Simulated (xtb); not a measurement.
Here is a job for xtb.
```
$ xtb mol.xyz --gfn 2 --chrg -1 --uhf 1 --json

# file mol.xyz
4

F     -1.81709754    -0.89059814     0.07325721
As     0.13359581    -0.30753965     0.03210749
F      1.89596431     0.70904560    -0.05430292
F     -0.56871808     1.30919791    -0.13668175
```

**Question.** What does this run give for the total energy, partial charges in atom order?

**Answer.** 
| Item | Result |
|---|---|
| total energy | -16.8650 Eh |
| partial charges in atom order | F1 -0.48, As2 0.23, F3 -0.48, F4 -0.28 |
